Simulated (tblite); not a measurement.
Distances in Å between the heavy atoms of a computed structure (GFN2-xTB; lower triangle, same order across):
```
C1    0.00
N2    1.43  0.00
C3    2.35  1.26  0.00
C4    2.90  2.42  1.42  0.00
C5    3.71  3.54  2.63  1.21  0.00
C6    4.98  4.96  4.07  2.65  1.45  0.00
N7    6.09  5.86  4.82  3.48  2.44  1.40  0.00
```

Hydrogens: 3 on C1, 1 on C3, 2 on C6, 1 on N7.

Doublet state.

(1) Read off the bonds between heavy atoms and their formal orders.

(2) Write the SMILES.

(3) Describe the place of each heavy atom.

Results:

(1) C1–N2 (single); N2–C3 (double); C3–C4 (single); C4–C5 (triple); C5–C6 (single); C6–N7 (single).

(2) `C/N=C\C#CC[NH]`, C5H7N2.

(3) C1: carbon bonded to N and 3 H; N2: nitrogen bonded to 2 C; C3: carbon bonded to C, N and H; C4: carbon bonded to 2 C; C5: carbon bonded to 2 C; C6: carbon bonded to C, N and 2 H; N7: nitrogen bonded to C and H.

Conformer computed: `[CH3:1]/[N:2]=[CH:3]\[C:4]#[C:5][CH2:6][NH:7]`: H–N7–C6–C5 -2°.

Timing: the GFN2-xTB geometry optimisation behind this (14 atoms in its input) needed 0.41 s (wall time) on one thread of Arm Neoverse V1, with a peak memory of 0.18 GiB. The host was shared, so the time is rough.
